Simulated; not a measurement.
Input (RI-MP2/def2-QZVPP):
A basis named .json is the Basis Set Exchange file of that set.

Input:
```yaml
crystal:
  periodic: [false, false, false]
  atoms:
    - {symbol: Sb, position_ang: [0.21348782, 0.15155298, -0.00564657]}
    - {symbol: F, position_ang: [-1.38497171, -0.98317830, 0.03663131]}
    - {symbol: F, position_ang: [-1.11370954, 1.75804384, 0.09439721]}
    - {symbol: F, position_ang: [1.28891696, -1.63366576, -0.09903129]}
basis:
  gaussian:
    orbitals: def2-QZVPP.json
    fitting: {mean_field: def2-universal-jkfit, correlation: def2-QZVPP-RIFIT.json}
total_charge: -1
magnetization: {spin_polarized: true, initial_magnetization: 1}
correlation: {method: mp2, electrons: outside_noble_gas}
```

Output:

```
Functional definition: HF
integrals: 0.29 GiB planned
449 factors; integrals over basis functions are off by at most 1.4e0 eV
699 factors; integrals over basis functions are off by at most 8.4e-1 eV
mean field: 0.91 GiB planned
mean field evaluation 1: about -14633.7574 eV, gradient 1.8e1 eV
mean field evaluation 2: about -14634.9637 eV, gradient 1.1e1 eV
mean field evaluation 4: about -14635.3772 eV, gradient 9.6e-1 eV
mean field evaluation 8: about -14635.3973 eV, gradient 1.8e-6 eV
mean field -14635.39725927 eV, -537.8409290495 hartree, gradient 1.8e-6 eV, S^2 0.780349; 0 other end points of the search recorded, 0 dependent functions left out
12 core orbitals not correlated
reference -14635.39725927 eV, -537.8409290495 hartree; 14, 13 occupied and 227, 228 virtual orbitals, 699 factors
second order -26.59397275 eV of doubles, -0.00000000 eV of singles
Total energy: -14661.99123201 eV, -538.8182395219 hartree
```
